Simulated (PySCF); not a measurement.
**A computed series [M(ox)]+**

Computed with PySCF 2.14.0, PBE0, def2-SVP on the ligands, density fitting, scalar-relativistic core potentials, no spin-orbit coupling, vacuum. Each member is relaxed from one template within its symmetry. Distances are means of the shortest metal–ligand contacts, charges and spins Mulliken's. lcecp potentials hold a fixed number of 4f electrons in the core, out of states, spins and gaps. Ligands: ox oxalate.

```
metal      basis on the metal  point group  M–ox (Å)  charge on M (e)  strongest infrared band, degenerate modes summed (cm⁻¹)  unstable modes (below −25 cm⁻¹)
    Y     def2-SVP with ECP28          C2v     1.974             1.44                                                     1984                                0
   La     def2-SVP with ECP46          C2v     2.129             1.53                                                     1968                                0
   Pr  lcecp-1-SVP with ECP48          C2v     2.077             1.57                                                     1976                                0
   Pm  lcecp-1-SVP with ECP50          C2v     2.050             1.55                                                     1979                                0
   Eu  lcecp-1-SVP with ECP52          C2v     2.025             1.53                                                     1981                                0
   Tb  lcecp-1-SVP with ECP54          C2v     2.003             1.53                                                     1984                                0
   Tm  lcecp-1-SVP with ECP58          C2v     1.961             1.51                                                     1988                                0
   Lu  lcecp-1-SVP with ECP60          C2v     1.948             1.47                                                     1988                                0
```

(1) A further member has point group C2v, M–ox (Å) 1.981, charge on M (e) 1.52, strongest infrared band, degenerate modes summed (cm⁻¹) 1986, unstable modes (below −25 cm⁻¹) 0. Which metal is it?

One start shape was tried for each, so a minimum needn't be the lowest isomer.

Results:

(1) Ho, lcecp-1-SVP with ECP56. Other answers can fit too; this one was computed.

Cost: 27 timed runs behind this (inputs of 7 atoms) needed 19 s to 2.5 min of wall time each (median 50 s), on 2 threads of various Arm Neoverse and Intel Xeon processors. The hosts were shared with other jobs, which can slow a run.
